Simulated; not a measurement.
Trial structure: [B2F3]+ (intended: bonds F1–B2, B2–B3, B3–F4, B3–F5), positions of F1 and B3 exchanged.

```xyz
5

F     -0.6961     0.0614     0.0107
B      1.0678    -0.1668     0.0029
B      2.2721    -0.2274    -0.0267
F     -1.1419     1.2620     0.1130
F     -1.5020    -0.9292    -0.0999
```
Charge +1, spin multiplicity 1.

Task: Where does a relaxation with PBE/def2-TZVP, restricted as run take it?

Result: After 44 energy evaluations the energy has fallen by 26.20 eV and it rearranges. Against the start: No longer counted as bonds: F1–F4 (1.28 → 2.37 Å), F1–F5 (1.28 → 2.38 Å), B2–B3 (1.21 → 3.03 Å). Newly counted as bonds: F1–B2 (1.78 → 1.27 Å), B2–F4 (2.63 → 1.60 Å), B2–F5 (2.68 → 1.27 Å), B3–F4 (3.73 → 1.47 Å). The end point (Cs): minimum.

Final geometry:
```xyz
5

F     -0.7690     0.0859     1.4264
B     -0.5750    -0.3948     0.2638
B      1.7639     1.2564    -0.7301
F      0.6397     0.3425    -0.4626
F     -1.0597    -1.2900    -0.4975
```

Another start of this set ends 2.61 eV lower at this level (the intended structure, bonds F1–B2, B2–B3, B3–F4, B3–F5; C2v). Bonds are judged by distance (1.2 times the sum of covalent radii, 1.32 for bridging hydrogen, 1.5 where pieces are held stiffly; atoms across a flat four-ring of two O, N, S or halogen bridges, and doubly bridged s-block atoms, are not joined).
